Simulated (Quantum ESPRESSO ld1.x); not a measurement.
All-electron atom: Rb in [Kr] 5s1.

All-electron calculation, scalar-relativistic Kohn-Sham, PW91, spin-unpolarised, spherical densities, point nucleus. Program: ld1.x of Quantum ESPRESSO 7.5.

Energy parts (hartree):
part                     energy
total                 -2981.785
kinetic                3053.796
electron-nucleus      -7185.420
Hartree                1251.101
exchange-correlation   -101.261

Orbitals (lengths in bohr, moments of r in powers of bohr; <r^-3> diverges for s and p1/2; r(90%) holds 90 % of the orbital's charge):
orbital,occ.,eigenvalue (hartree),r(90%),<1/r>,<r^-3>
1s,2,-552.574,0.0721,37.88,-
2s,2,-73.8162,0.275,8.432,-
2p,6,-65.4462,0.253,8.241,1645
3s,2,-10.9519,0.758,2.808,-
3p,6,-8.26728,0.789,2.654,249.3
3d,10,-3.82524,0.856,2.390,30.92
4s,2,-1.17474,2.15,0.9206,-
4p,6,-0.58876,2.62,0.7690,24.17
5s,1,-0.08236,7.95,0.2405,-
5p,0,-0.02842,11.7,0.1611,0.7804
4d,0,-0.00078,15.9,0.1508,0.08499

The highest occupied level is 5s at -2.241 eV. Summed over all electrons, <r^2> = 63.60 bohr^2, which gives a Langevin (diamagnetic) susceptibility term of -50.4 x 10^-6 cm^3/mol. For comparison, the ionisation energy in NIST's Atomic Spectra Database is 4.177 eV (measured). In exact Kohn-Sham theory the highest level is minus the ionisation energy, but local and semilocal functionals leave it too shallow, through self-interaction and a potential that decays too fast; potentials with the right tail come closer. The density falls to 0.001 e/bohr^3 at r = 4.51 bohr.

Beside tabulated values, note that spin-unpolarised runs miss the spin-polarisation part of the exchange energy of open shells.

The calculation behind this took 0.74 s of wall time on one thread (processor not recorded).
